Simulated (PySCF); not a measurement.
## Spinor energies of Rf⁶⁶⁺ (rutherfordium, charge +66)

Start: [Kr] 4d2; 4d3/2 filled at m_j = +1/2, +3/2. Calculated with PySCF 2.14 in an even-tempered Gaussian basis (15 s from 13 bohr⁻², ratio 2.8; 14 p from 17 bohr⁻², ratio 2.8; 9 d from 17 bohr⁻², ratio 2.8; 3 f from 60 bohr⁻², ratio 3): generalised Hartree-Fock with the X2C-1e Hamiltonian and a Gaussian nucleus; one run each with spin-orbit coupling (SO) switched off, then screened by Boettger's factors.

```json
{"spinor shell": "1s1/2", "electrons": "2", "ε, spin-free (eV)": "-162081.9", "ε, screened SO (eV)": "-161894.0", "weight of nominal j (screened SO)": "1.000", "rms radius, screened SO (bohr)": "0.0125"}
{"spinor shell": "2s1/2", "electrons": "2", "ε, spin-free (eV)": "-35349.9", "ε, screened SO (eV)": "-35285.5", "weight of nominal j (screened SO)": "1.000", "rms radius, screened SO (bohr)": "0.0508"}
{"spinor shell": "2p1/2", "electrons": "2", "ε, spin-free (eV)": "-28850.3", "ε, screened SO (eV)": "-34301.9", "weight of nominal j (screened SO)": "1.000", "rms radius, screened SO (bohr)": "0.0419"}
{"spinor shell": "2p3/2", "electrons": "4", "ε, spin-free (eV)": "-28850.3", "ε, screened SO (eV)": "-27110.8", "weight of nominal j (screened SO)": "1.000", "rms radius, screened SO (bohr)": "0.0532"}
{"spinor shell": "3s1/2", "electrons": "2", "ε, spin-free (eV)": "-12244.3", "ε, screened SO (eV)": "-12220.3", "weight of nominal j (screened SO)": "1.000", "rms radius, screened SO (bohr)": "0.129"}
{"spinor shell": "3p1/2", "electrons": "2", "ε, spin-free (eV)": "-10446.7", "ε, screened SO (eV)": "-11782.3", "weight of nominal j (screened SO)": "1.000", "rms radius, screened SO (bohr)": "0.122"}
{"spinor shell": "3p3/2", "electrons": "4", "ε, spin-free (eV)": "-10446.7", "ε, screened SO (eV)": "-9997.3", "weight of nominal j (screened SO)": "1.000", "rms radius, screened SO (bohr)": "0.143"}
{"spinor shell": "3d3/2", "electrons": "4", "ε, spin-free (eV)": "-9165.4", "ε, screened SO (eV)": "-9359.7", "weight of nominal j (screened SO)": "1.000", "rms radius, screened SO (bohr)": "0.122"}
{"spinor shell": "3d5/2", "electrons": "6", "ε, spin-free (eV)": "-9165.4", "ε, screened SO (eV)": "-9017.8", "weight of nominal j (screened SO)": "1.000", "rms radius, screened SO (bohr)": "0.127"}
{"spinor shell": "4s1/2", "electrons": "2", "ε, spin-free (eV)": "-5735.7", "ε, screened SO (eV)": "-5726.9", "weight of nominal j (screened SO)": "1.000", "rms radius, screened SO (bohr)": "0.271"}
{"spinor shell": "4p1/2", "electrons": "2", "ε, spin-free (eV)": "-5093.0", "ε, screened SO (eV)": "-5544.9", "weight of nominal j (screened SO)": "1.000", "rms radius, screened SO (bohr)": "0.263"}
{"spinor shell": "4d3/2", "electrons": "2", "ε, spin-free (eV)": "-4609.7", "ε, screened SO (eV)": "-4672.6", "weight of nominal j (screened SO)": "1.000", "rms radius, screened SO (bohr)": "0.278"}
```

(1) Where does 4p3/2 lie, and what is the 4p spin-orbit splitting (screened SO)?

| quantity | spin-free | screened SO |
| --- | --- | --- |
| E (hartree) | -34681.68792 | -34893.72243 |
| M_J | 2 | 2 |
| ⟨J²⟩ | 8.000 | 6.002 |
| ⟨L²⟩ | 12.000 | 10.326 |
| ⟨S²⟩ | 2.000 | 1.847 |

Each row is a mean over spinors that exchange with the open shell spreads, by up to 27.259 eV (4p1/2).

Breit and QED terms are absent; they matter most for the inner s and p1/2 levels.

Densities and radii are taken from the X2C orbitals without a picture-change correction, which distorts them close to the nucleus.

Without spin-orbit coupling the j labels of p, d and f shells carry no meaning; the spin-free column gives the mean over the occupied spinors of each nl shell, and its ⟨J²⟩ belongs to a mixture of degenerate components.

Answers

(1) At -4937.0 eV, 607.96 eV above 4p1/2.

Of two timed runs behind this, the shorter needed 8.3 s of wall time and the longer 18 s, on one thread of Arm Neoverse V1. The hosts were shared, so the times are rough. Work shared with other runs, such as the integrals, isn't counted.
